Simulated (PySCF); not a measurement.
A side-by-side comparison of computed properties.

First species: C6H8P2.
Numbering: `[CH3:1][CH2:2][c:3]1[cH:4][cH:5][p:6][cH:7][p:8]1` (hydrogens: H9, H10, H11 on C1; H12, H13 on C2; H14 on C4; H15 on C5; H16 on C7)

Second species: C₆H₉NO.
Numbering: `[CH3:1][C:2]1=[CH:3][C@@H:4]1[N:5]([CH3:6])[CH:7]=[O:8]` (hydrogens: H9, H10, H11 on C1; H12 on C3; H13 on C4; H14, H15, H16 on C6; H17 on C7)

Levels: PBE0/def2-SVPD for dipole moment, HOMO energy, LUMO energy, HOMO–LUMO gap, static isotropic polarisability and electronic spatial extent ⟨r²⟩ about the centre of nuclear charge; TDDFT PBE0/def2-SVPD for lowest singlet excitation; TDA PBE0/def2-SVPD for lowest triplet excitation (Tamm–Dancoff); GFN2-xTB for rotational constant A and rotational constant C. Geometries: GFN2-xTB. Each species is one conformer at its optimised geometry, gas phase, non-relativistic unless stated; the electronic structure was computed with PySCF and density fitting.

The conformers computed, where there is a choice (atom-mapped SMILES and torsion angles):
- `[CH3:1][CH2:2][c:3]1[cH:4][cH:5][p:6][cH:7][p:8]1`: C1–C2–C3–C4 -86°
- `[CH3:1][C:2]1=[CH:3][C@@H:4]1[N:5]([CH3:6])[CH:7]=[O:8]`: C3–C4–N5–C6 54°, C4–N5–C7–O8 179°

Q: Which has the higher dipole moment?

A: The second: 4.70 D against 1.93 D, a difference of 2.77 D.

Q: Which has the higher LUMO energy?

A: The second: -0.21 eV against -1.95 eV, a difference of 1.74 eV.

Q: Which has the higher T1 energy?

A: The second: 4.44 eV against 2.83 eV, a difference of 1.61 eV.

Q: Which of the two has the higher ⟨r²⟩, and by how much?

A: The first: 1419 bohr² against 1075 bohr², a difference of 344 bohr².

Q: Which of the two has the higher rotational constant A, and by how much?

A: The second: 3.476 GHz against 2.836 GHz, a difference of 0.640 GHz.

Q: Which of the two has the higher static isotropic polarisability, and by how much?

A: The first: 120.6 au against 80.2 au, a difference of 40.4 au.

Q: Which has the higher rotational constant C?

A: The second: 1.114 GHz against 0.814 GHz, a difference of 0.300 GHz.

Q: Which has the higher HOMO–LUMO gap?

A: The second: 6.84 eV against 5.08 eV, a difference of 1.76 eV.

On the first: The 8 singlets span 4.10 to 5.58 eV, and their oscillator strengths add up to 0.71. S1 lies 0.98 eV below the HOMO–LUMO gap; its leading configuration is HOMO−1→LUMO, weight 0.97.

On the second: In atomic units the dipole is 1.85 e·bohr (1 au = 2.5417 D). S1 lies 1.23 eV below the HOMO–LUMO gap; its leading configuration is HOMO→LUMO, weight 0.96.

Cost: of two timed runs behind this (TDDFT PBE0/def2-SVPD; inputs of 16 to 17 atoms), the shorter needed 50 s of wall time and the longer 72 s, on one thread of Arm Neoverse N1 or Intel Xeon Platinum 8375C. The hosts were shared with other jobs.
